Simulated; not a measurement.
Values are calculated unless marked as measured or tabulated.
Rg+, 110 electrons, occupied as [Rn] 5f14 6d9 7s1 (not the ground configuration).

Code: a radial shooting solver on a logarithmic mesh with Libxc functionals. Model: Dirac Kohn-Sham, LDA (Slater exchange, Perdew-Wang correlation), spin-unpolarised, spherical densities, point nucleus; open shells fill j = l - 1/2 first.

Energy parts (Ry):
part                        energy
total                  -92646.4377
kinetic                133933.5663
electron-nucleus      -258273.7437
Hartree                 33033.2538
exchange-correlation    -1339.5142

Orbitals (lengths in bohr, moments of r in powers of bohr):
| orbital | occ. | eigenvalue (Ry) | <r^4> | small-component weight |
|---|---|---|---|---|
| 1s1/2 | 2 | -13820.21 | 6.465e-08 | 2.04e-01 |
| 2s1/2 | 2 | -2796.391 | 7.818e-06 | 5.02e-02 |
| 2p1/2 | 2 | -2707.558 | 4.157e-06 | 5.03e-02 |
| 2p3/2 | 4 | -1947.241 | 0.00001223 | 3.81e-02 |
| 3s1/2 | 2 | -746.6272 | 0.0002830 | 1.76e-02 |
| 3p1/2 | 2 | -707.3618 | 0.0002313 | 1.75e-02 |
| 3p3/2 | 4 | -523.8391 | 0.0005035 | 1.39e-02 |
| 3d3/2 | 4 | -468.5796 | 0.0003033 | 1.38e-02 |
| 3d5/2 | 6 | -437.0427 | 0.0003692 | 1.30e-02 |
| 4s1/2 | 2 | -212.0396 | 0.005346 | 6.82e-03 |
| 4p1/2 | 2 | -193.6781 | 0.005211 | 6.70e-03 |
| 4p3/2 | 4 | -141.5913 | 0.01019 | 5.29e-03 |
| 4d3/2 | 4 | -114.8307 | 0.009679 | 5.07e-03 |
| 4d5/2 | 6 | -106.3931 | 0.01137 | 4.78e-03 |
| 4f5/2 | 6 | -71.21885 | 0.009384 | 4.43e-03 |
| 4f7/2 | 8 | -68.74635 | 0.01011 | 4.31e-03 |
| 5s1/2 | 2 | -54.68664 | 0.07810 | 2.57e-03 |
| 5p1/2 | 2 | -46.68693 | 0.08648 | 2.45e-03 |
| 5p3/2 | 4 | -31.83371 | 0.1691 | 1.88e-03 |
| 5d3/2 | 4 | -20.71285 | 0.2269 | 1.64e-03 |
| 5d5/2 | 6 | -18.61600 | 0.2699 | 1.52e-03 |
| 5f5/2 | 6 | -5.58582 | 0.6323 | 1.08e-03 |
| 5f7/2 | 8 | -5.15720 | 0.7023 | 1.04e-03 |
| 6s1/2 | 2 | -10.08326 | 1.418 | 7.45e-04 |
| 6p1/2 | 2 | -7.29536 | 1.955 | 6.44e-04 |
| 6p3/2 | 4 | -4.31269 | 4.695 | 4.26e-04 |
| 6d3/2 | 4 | -1.33619 | 18.98 | 2.32e-04 |
| 6d5/2 | 5 | -1.11862 | 26.63 | 1.98e-04 |
| 7s1/2 | 1 | -1.28567 | 63.01 | 1.12e-04 |

The highest occupied level is 6d5/2 at -15.220 eV. The density falls to 0.001 e/bohr^3 at r = 4.06 bohr.

Run time: the run behind this needed 0.17 s (wall time) on one thread (processor not recorded).
